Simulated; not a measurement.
Lr41+, 62 electrons, occupied as [Kr] 4d10 4f14 5s(up 1, down 0) 5p1 (not the ground configuration). All-electron calculation, non-relativistic Kohn-Sham, BLYP, spin-polarised, spherical densities, point nucleus; open shells are filled with parallel spins first (spin-orbit coupling, left out, can overturn this in heavy ions); relativity is left out, which matters for an element this heavy. Program: a radial shooting solver on a logarithmic mesh with Libxc functionals.

Unscreened Slater integrals over Kohn-Sham orbitals (cm^-1). They are taken over the spin-up orbitals.

\begin{tabular}{lr}
integral & value \\ \hline
F0(5p,5p) & 347330 \\
F2(5p,5p) & 186170 \\
F0(5p,5s) & 349030 \\
G1(5p,5s) & 240590 \\
F0(5p,4f) & 427560 \\
F2(5p,4f) & 137370 \\
G2(5p,4f) & 37801 \\
G4(5p,4f) & 36899 \\
F0(5p,4d) & 421680 \\
F2(5p,4d) & 145120 \\
G1(5p,4d) & 40613 \\
G3(5p,4d) & 41501 \\
F0(5s,5s) & 350830 \\
F0(5s,4f) & 430230 \\
G3(5s,4f) & 37672 \\
F0(5s,4d) & 424280 \\
G2(5s,4d) & 42085 \\
F0(4f,4f) & 720560 \\
F2(4f,4f) & 382100 \\
F4(4f,4f) & 249420 \\
F6(4f,4f) & 182500 \\
F0(4f,4d) & 681970 \\
F2(4f,4d) & 339040 \\
F4(4f,4d) & 219450 \\
G1(4f,4d) & 347310 \\
G3(4f,4d) & 238970 \\
G5(4f,4d) & 175340 \\
F0(4d,4d) & 659780 \\
F2(4d,4d) & 338250 \\
F4(4d,4d) & 229760 \\
\end{tabular}

Derived for the open shells (J is the average intra-shell exchange parameter used in DFT+U). 5p: J = F2/5 = 37230 cm^-1.

The calculation behind this needed 0.17 s on one thread (processor not recorded).
